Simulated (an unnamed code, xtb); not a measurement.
# Ligand exchange: C3H5F + SnH3(NH2) → C3H7N + SnH3F

Species: C3H5F `FC1CC1`, singlet; SnH3(NH2), singlet; C3H7N (cyclopropylamine) `NC1CC1`, singlet; SnH3F `[F][SnH3]`, singlet. The partners trade F for NH2: C–F and Sn–NH2 bonds give way to C–NH2 and Sn–F.

Shapes, held fixed at every level: PBE0-D4/def2-TZVP. Flexible molecules stand in one conformer, not always the lowest. Programs: unnamed code, xtb 6.7.1. The zero-point and thermal change to 298 K, harmonic and unscaled (PBE0-D4/def2-TZVP), is +4.3 kJ/mol.

Q: Estimate ΔH(298 K) of this reaction.

A: The highest level, CCSD(T)/def2-TZVPP, gives ΔH(298 K) = -74.7 kJ/mol; the levels span -91.0 to -69.5. The column of differences is taken from that level and isn't an error. No measured value is set beside it here. For atoms past krypton def2 sets carry core potentials with scalar relativity. Outer-core shells of Sn are correlated, in sets that cover them unevenly.

```tsv
level	kind	ΔH(298 K) (kJ/mol)	less CCSD(T)/def2-TZVPP
GFN0-xTB	semi-empirical	-69.5	+5.2
HF/def2-SVP	Hartree–Fock	-84.0	-9.3
HF/def2-TZVPP	Hartree–Fock	-79.5	-4.8
SPW92/def2-TZVPP	LDA	-73.3	+1.4
BHLYP-D4/def2-TZVPP	global hybrid	-79.7	-5.0
PBE0-D4/def2-TZVPP	global hybrid	-77.8	-3.1
B2PLYP/def2-TZVPP	double hybrid	-78.9	-4.2
MP2/def2-SVP	perturbation theory	-91.0	-16.3
CCSD(T)/def2-TZVPP	coupled cluster or CI	-74.7	0.0
```
